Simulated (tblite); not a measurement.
Compound: C4H6F2O2Si.
Numbering: `[CH3:1][C:2]([SiH2:3][O:4][CH:5]=[O:6])=[C:7]([F:8])[F:9]` (hydrogens: H10, H11, H12 on C1; H13, H14 on Si3; H15 on C5)

Computed with GFN2-xTB (tblite), gas phase: L-BFGS steps from a force-field or distance-geometry start until the largest atomic force falls under 0.01 eV/Å.

Step 109: E = -843.0086 eV
```
atom  x, y, z in Å  |  force x, y, z in eV/Å
C1     -1.1394    0.2465    1.1687   -0.001  -0.004   0.005
C2     -0.8285    0.3673   -0.2945    0.011  -0.024   0.005
Si3     0.4372   -0.7918   -1.0865    0.001  -0.010  -0.004
O4      1.5529   -1.3583    0.0151   -0.015  -0.021  -0.015
C5      2.3603   -0.7043    0.8173   -0.024  -0.034  -0.006
O6      2.3595    0.4720    1.0081   -0.018   0.061  -0.005
C7     -1.4660    1.2491   -1.0411    0.000  -0.011  -0.009
F8     -1.2812    1.4195   -2.3517    0.012   0.004   0.016
F9     -2.4067    2.0975   -0.6304    0.000   0.002   0.004
H10    -1.9894    0.8654    1.4472    0.023   0.001   0.006
H11    -0.2723    0.5547    1.7522   -0.009  -0.011  -0.008
H12    -1.3609   -0.7925    1.4113    0.017   0.036   0.020
H13     1.1585   -0.1369   -2.1674    0.002   0.010   0.003
H14    -0.1845   -2.0763   -1.3862    0.012  -0.005  -0.026
H15     3.0560   -1.4039    1.3160   -0.009   0.005   0.014
```

Step 110: E = -843.0089 eV
```
atom  x, y, z in Å  |  force x, y, z in eV/Å
C1     -1.1324    0.2512    1.1689   -0.009  -0.009   0.006
C2     -0.8279    0.3695   -0.2960    0.003  -0.015  -0.010
Si3     0.4396   -0.7871   -1.0894    0.003  -0.004  -0.012
O4      1.5518   -1.3573    0.0136   -0.032  -0.034  -0.024
C5      2.3565   -0.7096    0.8227   -0.017  -0.044  -0.013
O6      2.3599    0.4658    1.0173   -0.017   0.085   0.004
C7     -1.4739    1.2450   -1.0436    0.007  -0.002   0.007
F8     -1.2954    1.4141   -2.3552    0.017  -0.008   0.018
F9     -2.4163    2.0916   -0.6316    0.005  -0.011   0.008
H10    -1.9844    0.8669    1.4495    0.032  -0.003   0.002
H11    -0.2643    0.5639    1.7489   -0.013  -0.009  -0.014
H12    -1.3484   -0.7884    1.4145    0.017   0.043   0.019
H13     1.1651   -0.1322   -2.1683   -0.005   0.013   0.011
H14    -0.1800   -2.0710   -1.3957    0.008  -0.006  -0.026
H15     3.0457   -1.4144    1.3224    0.000   0.002   0.023
```

Q: Estimate the geometry and energy of step 111. (The exact step hangs on the optimiser's Hessian estimate; all steps are aligned on step 110, rigid shifts and turns removed.)

A: E = -843.0093 eV, largest force 0.110 eV/Å
```
atom  x, y, z in Å  |  force x, y, z in eV/Å
C1     -1.1253    0.2560    1.1692   -0.012  -0.017   0.001
C2     -0.8286    0.3700   -0.2984    0.058  -0.082   0.044
Si3     0.4413   -0.7833   -1.0939    0.001   0.008  -0.039
O4      1.5495   -1.3544    0.0106   -0.039  -0.057  -0.014
C5      2.3498   -0.7134    0.8280   -0.001   0.018  -0.012
O6      2.3597    0.4622    1.0245   -0.020   0.038   0.003
C7     -1.4811    1.2393   -1.0449   -0.014   0.070  -0.041
F8     -1.3100    1.4084   -2.3576    0.020  -0.022   0.022
F9     -2.4199    2.0870   -0.6287   -0.022   0.000   0.013
H10    -1.9789    0.8685    1.4523    0.034  -0.001  -0.004
H11    -0.2568    0.5728    1.7462   -0.008   0.000  -0.027
H12    -1.3356   -0.7835    1.4194    0.011   0.034   0.016
H13     1.1725   -0.1293   -2.1705   -0.020   0.017   0.024
H14    -0.1711   -2.0687   -1.4085   -0.004  -0.005  -0.024
H15     3.0302   -1.4237    1.3305    0.014  -0.001   0.039
```

The energy changes by -0.0004 eV. The first-order estimate −F·Δx gives -0.0008 eV and the mean of the old and new forces, exact on a quadratic surface, -0.0004 eV. The step makes an angle of 82° with the force vector and moves no atom by more than 0.020 Å.

The cost below is that of the whole relaxation. The run took 4.2 s on Intel Xeon at 2.50 GHz, one thread, no GPU, shared host with 64 logical CPUs at a one-minute load of 10.
